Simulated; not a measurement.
# Scan of the H5–Si3–H6 angle

CH₂ClNSi (SMILES N#C[SiH2]Cl), closed shell, at its PBE0-D4/def2-TZVP minimum:

```json
{"atom": "N1", "x (Å)": "0.7184", "y (Å)": "-2.1817", "z (Å)": "0.8714"}
{"atom": "C2", "x (Å)": "0.4115", "y (Å)": "-1.1475", "z (Å)": "0.4684"}
{"atom": "Si3", "x (Å)": "-0.0524", "y (Å)": "0.5213", "z (Å)": "-0.1672"}
{"atom": "Cl4", "x (Å)": "-1.8908", "y (Å)": "0.3884", "z (Å)": "-1.0283"}
{"atom": "H5", "x (Å)": "0.9519", "y (Å)": "0.9125", "z (Å)": "-1.1739"}
{"atom": "H6", "x (Å)": "-0.0967", "y (Å)": "1.4430", "z (Å)": "0.9832"}
```

The angle H5–Si3–H6 (112.8° at the minimum) is set to the values below, H5, with anything bonded beyond it, turning rigidly in the plane of the angle. Each method's energies count from its own value at the PBE0-D4 minimum structure. Basis: def2-TZVPP; cores frozen in the correlated methods. B3LYP uses VWN-RPA correlation.

CCSD(T) energies along the scan:
```json
{"angle (°)": "94.8", "CCSD(T) (kJ/mol)": "21.9"}
{"angle (°)": "99.3", "CCSD(T) (kJ/mol)": "12.1"}
{"angle (°)": "103.8", "CCSD(T) (kJ/mol)": "5.2"}
{"angle (°)": "108.3", "CCSD(T) (kJ/mol)": "1.2"}
{"angle (°)": "112.8", "CCSD(T) (kJ/mol)": "0.0"}
{"angle (°)": "117.3", "CCSD(T) (kJ/mol)": "1.6"}
{"angle (°)": "121.8", "CCSD(T) (kJ/mol)": "5.9"}
{"angle (°)": "126.3", "CCSD(T) (kJ/mol)": "13.0"}
{"angle (°)": "130.8", "CCSD(T) (kJ/mol)": "22.7"}
```
They count from the CCSD(T) energy at the PBE0-D4 minimum.

Minimum and curvature along this coordinate at CCSD(T): A fifth-order fit through the nearest points gives 112.5°, with a curvature of about 1.4 meV/deg².

Largest difference from the CCSD(T) curve over the scan: PBE-D4 2.2; r2SCAN-D4 1.0; PBE0-D4 1.6; B3LYP-D4 0.8 kJ/mol. Each curve counts from its own value at the minimum.

T1 diagnostic: at most 0.013.

For scale, one of the runs: CCSD(T)/def2-TZVPP, 174 basis functions, launched by `dft run in.yaml --threads 2 --pin off --events-out ev --progress --plain --max-ram 4352MiB`. The run took 33 s on 2 CPU threads of an Arm Neoverse V2 (shared host), with 1.4 GiB of host memory at its peak.
